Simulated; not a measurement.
Values are calculated unless marked as measured or tabulated.
The mendelevium ion Md4+, configuration [Rn] 5f11 (the NIST ground configuration). Code: a radial shooting solver on a logarithmic mesh with Libxc functionals. Model: Dirac Kohn-Sham, LDA (Slater exchange, Perdew-Wang correlation), spin-unpolarised, spherical densities, finite nucleus; open shells are shared between the two j in proportion to 2j + 1; Fermi nuclear charge, rms radius 5.89 fm (estimated from 0.836 A^(1/3) + 0.57 fm).

Spin-orbit splittings of the eigenvalues, e(l+1/2) - e(l-1/2), with zeta = 2 splitting/(2l+1) and mean radii in bohr:

shell  occ.  splitting (eV)  zeta (eV)  <r> j=l-1/2  <r> j=l+1/2
2p        6            6152       4101      0.03878      0.05032
3p        6            1451      967.7       0.1189       0.1395
3d       10           276.9      110.8       0.1196       0.1255
4p        6           396.1      264.1       0.2713       0.3106
4d       10           69.93      27.97       0.3038       0.3150
4f       14           19.55      5.586       0.2971       0.3024
5p        6           104.4      69.59       0.5715       0.6534
5d       10           15.47      6.186       0.7110       0.7386
5f       11           2.401     0.6861       0.9875        1.014
6p        6           17.89      11.92        1.318        1.548

The calculation behind this needed 0.3 s on one thread (processor not recorded).
